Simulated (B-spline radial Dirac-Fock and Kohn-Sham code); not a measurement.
These are calculated numbers from a radial atomic solver; the model is Dirac-Fock ΔSCF + Breit + QED. Electron correlation is not included.

Question: An atom or ion in its tabulated ground configuration has these computed binding energies (the last is its least bound level). Which is it?

```
level  binding energy (eV)
   L1               8595.8
   M1               2099.8
   M3               1761.7
   M4               1430.8
   N2                517.0
   N5                349.2
 N6,7                201.3
```

Answer: Gd¹¹⁺: Z = 64 with 53 electrons, [Kr] 4d10 4f5 5s2.

Question: An atom or ion in its tabulated ground configuration has these computed binding energies (the last is its least bound level). Which is it?

| level | binding energy (eV) |
| --- | --- |
| 1s | 72695.4 |
| 2s | 17561.1 |
| 2p | 16460.9 |

Answer: Hf⁶⁶⁺: Z = 72 with 6 electrons, [He] 2s2 2p2. The hydrogen-like estimate √(E/Ry) = 73.1 for the K level lies 1.1 above Z (screening lowers it, relativity raises it); the outermost level, at 16460.9 eV, points to the charge.

Question: Identify the element and charge state from the binding energies below (tabulated ground configuration; the least bound level is included).

| level | binding energy (eV) |
| --- | --- |
| 1s | 154604.0 |
| 2s | 34477.0 |
| 2p3/2 | 27087.8 |
| 3p1/2 | 12196.6 |
| 3p3/2 | 10582.4 |
| 3d3/2 | 9984.4 |
| 3d5/2 | 9676.1 |

Answer: No⁷⁴⁺: Z = 102 with 28 electrons, [Ar] 3d10. The hydrogen-like estimate √(E/Ry) = 106.6 for the K level lies 4.6 above Z (screening lowers it, relativity raises it); the outermost level, at 9676.1 eV, points to the charge.

Question: An atom or ion in its tabulated ground configuration has these computed binding energies (the last is its least bound level). Which is it?

```
level  binding energy (eV)
    K             131668.7
   L1              30298.9
   L3              24986.8
   M1              11836.5
   M2              11508.1
   M3              10315.2
 M4,5               9810.8
```

Answer: Am⁷⁶⁺: Z = 95 with 19 electrons, [Ar] 3d1. The hydrogen-like estimate √(E/Ry) = 98.4 for the K level lies 3.4 above Z (screening lowers it, relativity raises it); the outermost level, at 9810.8 eV, points to the charge.

Question: An atom or ion in its tabulated ground configuration has these computed binding energies (the last is its least bound level). Which is it?

```
level  binding energy (eV)
   1s              50335.6
   2s               8480.5
2p1/2               8029.8
   4s                486.0
4d3/2                248.0
4d5/2                242.2
   4f                95.76
```

Answer: Gd⁶⁺: Z = 64 with 58 electrons, [Kr] 4d10 4f6 5s2 5p4. The hydrogen-like estimate √(E/Ry) = 60.8 for the K level lies 3.2 below Z (screening lowers it, relativity raises it); the outermost level, at 95.76 eV, points to the charge.
